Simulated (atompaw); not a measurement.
## Pseudopotential generation for plutonium (Pu): PAW (atompaw), PBE, scalar-relativistic.

atompaw 4.2.0.5 input, output lines left out:

```
Pu 94
GGA-PBE scalarrelativistic loggrid 2001 logderivrange -6 5 276
7 7 6 5 0 0
7 1 0
6 2 0
5 3 6
0 0 0
c
c
c
c
c
v
v
c
c
c
c
v
v
c
c
c
v
c
v
3
3.00 2.25 2.80 1.60
n
n
y
0.4
n
y
5.2
n
custom polynom gramschmidtortho sinc
bessel
1.80
3.00
3.00
3.00
3.00
3.00
3.00
3.00
```

All-electron outer shells of the reference configuration (PBE, scalar-relativistic, ld1.x):

```
shell  level (eV)  outermost node (bohr)  outermost maximum (bohr)
   5p     -223.00                   0.39                      0.67
   5d     -105.97                   0.41                      0.76
   6s      -49.01                   0.75                      1.29
   6p      -22.38                   0.85                      1.56
   7s       -3.85                   1.69                      3.47
   5f       -1.97                   0.42                      0.99
   6d       -1.32                   1.03                      2.48
   7p       -0.96                   2.19                      5.18
```

Calculated quality:

```json
{"Cutoffs needed": "18 Ry and 30 Ry (the cutoffs (Ry, on a coarse ladder) from which the occupation-weighted sum of valence levels, in a spherical-Bessel basis at the reference potential, stays within 10 and 1 mRy of its value at 400 Ry)", "Ghost test": "no extra level below or beside the all-electron valence levels (s, p, d, f tested) (spherical-Bessel basis up to 400 Ry, 20 bohr box)", "Lowest eigenvalue of the overlap operator": "0.57 (s channel)", "Overlap eigenvalues printed by atompaw (projector basis)": "0.12, 0.422, 1.74, 5.09, 8.87, 27.9, 37.8, 249", "Share of each valence orbital outside the PAW sphere": "6s 0 %, 7s 78 %, 6p 4 %, 7p 96 %, 6d 57 %, 5f 5 %"}
```

Generation and tests took about 25 s on one core of a shared server CPU.
